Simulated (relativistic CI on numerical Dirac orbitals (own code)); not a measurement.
Am³¹⁺: q coefficients

Method of calculation: Dirac-Coulomb-Breit CI, separate exchange-only KLI orbitals for each configuration, derivatives by finite differences, unscaled Slater integrals, QED left out (own radial code, finite nucleus).

Configuration list (outside the closed core [Kr] 4d10 4f14): 5s2.5p2, 5s.5p3, 5s2.5p.5d, 5p4, 5s2.5d2, 5s.5p2.5d, 5s2.5p.5f, 5p2.5d2. Levels of other configurations are missing.

With x = (α/α₀)² − 1 an excitation energy changes as ω = ω₀ + qx; K = 2q/ω₀ is the relative enhancement. Terms are leading LS components, so labels can repeat.

Lowest level 5s2.5p2 3P_0.

| Level | ω₀ (cm⁻¹) | q (cm⁻¹) |
| --- | --- | --- |
| 5s2.5p2 3P_1 | 670594 | 1.008e+06 |
| 5s2.5p2 1D_2 | 693910 | 1.007e+06 |
| 5s.5p3 3P°_2 | 1267902 | 1.163e+06 |
| 5s.5p3 3D°_1 | 1353955 | 1.155e+06 |
| 5s2.5p2 3P_2 | 1383157 | 2.018e+06 |
| 5s2.5p2 1S_0 | 1434761 | 2.017e+06 |
| 5s2.5p.5d 3F°_2 | 1603482 | 1.056e+06 |
| 5s2.5p.5d 3D°_1 | 1702639 | 1.048e+06 |
| 5s2.5p.5d 3P°_2 | 1774194 | 1.28e+06 |
| 5s2.5p.5d 3F°_3 | 1780139 | 1.228e+06 |
| 5s.5p3 3D°_2 | 1929149 | 2.057e+06 |
| 5s.5p3 3D°_3 | 1976686 | 2.119e+06 |
| 5s.5p3 3P°_0 | 2003147 | 2.151e+06 |

At this charge energies of transitions that change n are usually good to better than 1 %, and those within a shell (Δn = 0) to a few per cent.

Task: Which transition from the lowest level has the largest |K|?

Result: 5s2.5p2 3P_1 at 670594 cm⁻¹, K = 3.01.
